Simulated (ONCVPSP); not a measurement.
Pseudopotentials across the periodic table

Generated with ld1.x 7.5 (TM, RRKJ, ultrasoft, PAW), atompaw 4.2 or ONCVPSP 4.0.1. The cutoff is in Ry: for ld1.x and atompaw files where the sum of valence levels is converged to 10 mRy in a Bessel basis, for ONCV files where the hardest occupied wave has 1 mHa per electron of residual kinetic energy. The error is the largest all-electron minus pseudo excitation energy over each file’s own test configurations (ionisations up to +4, promotions, holes and added fractions of an electron), all of which were solved. The labels leave out finer settings (local radius, basis sizes, second energies), which also bear on the numbers. Spin-polarised tests are not counted. The rows are a selection from randomly drawn settings: files with unsolved tests, undetermined cutoffs or missed reference levels are left out.

A true bound ghost makes a file unfit for plane-wave use even where its test errors are small: the radial tests pick states by their node count and pass the ghost by.

```csv
element,potential,cutoff (Ry),largest error (meV),bound ghosts
Cd,"ONCV, PBEsol, fully relativistic, rc 1.65/1.60/1.55 (spd), local smoothed, core correction yes, reference 4s2 4p6 4d10 5s2, qcut 6.6/7.6/8.1, projectors 2/2/1",57,-626,none
Ba,"ONCV, PBE, fully relativistic, rc 2.75/1.90/1.90 (spd), local d, core correction yes, reference 5s2 5p6 6s1.75, qcut 4.4/5.2/5.6, projectors 2/1/0",27,+46,none
Sm,"ONCV, PBEsol, fully relativistic, rc 2.60/2.25/2.20 (spd), local smoothed, core correction yes, reference 5s2 5p6 5d1 6s1.75 6p0.25, qcut 5.3/5.2/4.7, projectors 2/2/2",16,+2.9,none
Hf,"ONCV, PBEsol, scalar-relativistic, rc 2.40/4.00/3.20 (spd), local s, core correction no, reference 5d2 6s1.5 6p0.5, qcut 2.9/2.1/5.9, projectors 0/2/3",19,+18,none
Hg,"ONCV, PBEsol, scalar-relativistic, rc 1.75/1.75/1.85/0.95 (spdf), local smoothed, core correction no, reference 4f14 5s2 5p6 5d10 6s2, qcut 5.6/7.7/9.2/16.3, projectors 2/2/2/3",266,-41,"s, p"
Am,"ONCV, PBE, fully relativistic, rc 2.30/1.65/2.68 (spd), local smoothed, core correction no, reference 6s2 6p6 7s2, qcut 4.6/4.5/4.3, projectors 2/2/2",94,-69,none
```

Fill in the row for Zr: ONCV, PBE, fully relativistic, rc 2.10/1.85/2.75 (spd), local smoothed, core correction yes, reference 4s2 4p6 4d2 5s1.5 5p0.5, qcut 6.2/9.2/5.2, projectors 2/2/2.

cutoff 40 Ry, largest error -302 meV, bound ghosts: none.

Fill in the row for Np: ONCV, PBE, scalar-relativistic, rc 3.30/3.50/3.00/1.80 (spdf), local smoothed, core correction no, reference 5f4 6d1 7s1.5, qcut 2/2.3/3/10.2, projectors 2/1/2/2.

cutoff 77 Ry, largest error -316 meV, bound ghosts: s, p.

Timing: 8 timed runs behind this took 4.9 to 10 s of wall time each (median 7.7 s), on one thread (processor not recorded).
